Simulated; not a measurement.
The structure below was handed to an optimiser as a first guess. GaCl2, multiplicity 4.

```xyz
3

Ga     0.5172    -0.0135     0.5264
Cl     1.1026     0.3619    -1.4993
Cl    -1.6198    -0.3483     0.9729
```
Charge 0, spin multiplicity 4.

**Question.** Does this structure survive relaxation with PBE0/def2-TZVP, unrestricted, and what comes out?

**Answer.** After 9 energy evaluations the energy has fallen by 20.2 kcal/mol and the intended bonds are there, in a shape that is bent, 71°, with the ligands Cl···Cl only 2.67 Å apart. The end point (C2v): minimum.

Final distances Ga1–Cl2 2.309 Å, Ga1–Cl3 2.309 Å; angles at Ga1 71°.

At this level the state lies 111.1 kcal/mol above the end found at multiplicity 2. At the end point <S²> = 3.76. Bonds are judged by distance (1.2 times the sum of covalent radii, 1.32 for bridging hydrogen, 1.5 where pieces are held stiffly; atoms across a flat four-ring of two O, N, S or halogen bridges, and doubly bridged s-block atoms, are not joined).
